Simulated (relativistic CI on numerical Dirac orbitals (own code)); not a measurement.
Forbidden transitions in Bh XVII

Method of calculation: Dirac-Coulomb-Breit CI, separate exchange-only KLI orbitals for each configuration, model QED, unscaled Slater integrals (own radial code, finite nucleus).

Configurations in the expansion (outside the closed core [Xe] 4f14 5d10 6p6): 5f⁵6s², 5f⁷, 5f⁶6s, 5f⁴6s²7s, 5f⁶7s, 5f⁴6s²7p, 5f³6s²7s², 5f⁵7s². Levels of other configurations are missing.

| λ vac (nm) | Lower | Upper | Type | A (s⁻¹) | log gf |
| --- | --- | --- | --- | --- | --- |
| 148.39 | 5f⁵6s² ⁴G°5/2 [1] | 5f⁵6s² ⁶F°5/2 [12] | M1 | 2.10e+02 | -6.38 |
| 167.60 | 5f⁵6s² ⁶H°7/2 [2] | 5f⁵6s² ⁴G°7/2 [24] | M1 | 3.33e+02 | -5.95 |
| 185.45 | 5f⁵6s² ⁶H°5/2 [3] | 5f⁵6s² ⁴G°7/2 [24] | M1 | 6.40e+02 | -5.58 |
| 197.07 | 5f⁵6s² ⁶H°5/2 [3] | 5f⁵6s² ⁴H°7/2 [22] | M1 | 5.54e+02 | -5.59 |
| 216.97 | 5f⁵6s² ⁶H°7/2 [2] | 5f⁵6s² ⁶H°5/2 [15] | M1 | 5.56e+02 | -5.63 |
| 217.46 | 5f⁵6s² ⁶H°7/2 [2] | 5f⁵6s² ⁴I°9/2 [14] | M1 | 1.93e+03 | -4.86 |
| 220.01 | 5f⁵6s² ⁶F°3/2 [4] | 5f⁵6s² ²P°1/2 [21] | M1 | 1.56e+03 | -5.64 |
| 227.17 | 5f⁵6s² ⁶H°9/2 [6] | 5f⁵6s² ⁴G°7/2 [24] | M1 | 6.98e+02 | -5.36 |
| 247.86 | 5f⁵6s² ⁶H°5/2 [3] | 5f⁵6s² ⁶H°5/2 [15] | M1 | 1.70e+03 | -5.03 |
| 248.24 | 5f⁵6s² ⁶H°7/2 [2] | 5f⁵6s² ⁶F°5/2 [12] | M1 | 4.38e+02 | -5.62 |
| 249.96 | 5f⁵6s² ⁶F°3/2 [4] | 5f⁵6s² ⁴F°3/2 [16] | M1 | 5.30e+02 | -5.70 |
| 250.73 | 5f⁵6s² ⁶F°7/2 [9] | 5f⁵6s² ⁴I°9/2 [25] | M1 | 4.40e+02 | -5.38 |
| 277.58 | 5f⁵6s² ²L°15/2 [7] | 5f⁵6s² ⁴M°17/2 [23] | M1 | 8.48e+02 | -4.75 |
| 280.72 | 5f⁵6s² ⁶F°1/2 [5] | 5f⁵6s² ⁴F°3/2 [16] | M1 | 1.14e+03 | -5.27 |
| 282.61 | 5f⁵6s² ⁴G°5/2 [1] | 5f⁵6s² ⁶F°3/2 [4] | M1 | 5.03e+02 | -5.62 |
| 293.02 | 5f⁵6s² ⁶H°9/2 [6] | 5f⁵6s² ⁴K°11/2 [18] | M1 | 6.90e+02 | -4.97 |
| 293.18 | 5f⁵6s² ⁶H°7/2 [2] | 5f⁵6s² ⁶F°9/2 [11] | M1 | 1.23e+02 | -5.80 |
| 304.44 | 5f⁵6s² ⁴G°5/2 [1] | 5f⁵6s² ⁶H°5/2 [3] | M1 | 8.97e+02 | -5.13 |
| 311.82 | 5f⁵6s² ⁶F°7/2 [9] | 5f⁵6s² ⁴H°7/2 [22] | M1 | 4.48e+02 | -5.28 |
| 312.47 | 5f⁵6s² ⁶F°3/2 [4] | 5f⁵6s² ⁶F°5/2 [12] | M1 | 6.20e+02 | -5.26 |
| 329.60 | 5f⁵6s² ⁶H°9/2 [6] | 5f⁵6s² ⁴I°9/2 [14] | M1 | 3.00e+02 | -5.31 |
| 331.21 | 5f⁵6s² ⁶F°9/2 [11] | 5f⁵6s² ⁴I°9/2 [25] | M1 | 3.84e+02 | -5.20 |
| 354.63 | 5f⁵6s² ⁶H°11/2 [8] | 5f⁵6s² ⁶H°13/2 [19] | M1 | 3.42e+02 | -5.04 |
| 358.12 | 5f⁵6s² ²L°15/2 [7] | 5f⁵6s² ⁴M°15/2 [17] | M1 | 7.53e+02 | -4.64 |
| 361.63 | 5f⁵6s² ⁶H°9/2 [6] | 5f⁵6s² ⁴G°11/2 [13] | M1 | 1.77e+02 | -5.38 |
| 368.95 | 5f⁵6s² ⁴G°5/2 [1] | 5f⁵6s² ⁶H°7/2 [2] | M1 | 9.78e+02 | -4.80 |
| 371.02 | 5f⁵6s² ⁶H°11/2 [8] | 5f⁵6s² ⁴K°11/2 [18] | M1 | 4.08e+02 | -5.00 |
| 403.51 | 5f⁵6s² ⁴I°13/2 [10] | 5f⁵6s² ⁶H°13/2 [19] | M1 | 4.81e+02 | -4.78 |
| 535.50 | 5f⁵6s² ⁶H°5/2 [3] | 5f⁵6s² ⁶F°7/2 [9] | M1 | 2.35e+02 | -5.09 |
| 639.18 | 5f⁵6s² ⁶H°7/2 [2] | 5f⁵6s² ⁶H°9/2 [6] | M1 | 2.11e+02 | -4.89 |

Terms are leading LS components. Brackets give the number of a level in order of energy, since labels repeat. The list gives strong lines, with weight on those to low levels, among the lowest 200 of 2735 levels, so that lines to higher ones, which can be the strongest, are missing. Levels whose partners in the same complex of configurations lie outside the list can be far off, and so can their lines. Rates are taken at the computed energies, electric ones in the length gauge.

At this charge energies of transitions that change n are usually good to better than 1 %, and those within a shell (Δn = 0) to a few per cent. Terms inside the open d or f shell come out 10 to 20 % too wide with unscaled integrals.

LS names give the leading component of a level, which can be under half, so a name can repeat, a term be missing and a line seem to break the LS rules.

The run behind this needed 2.7 s of wall time on one thread (processor not recorded).
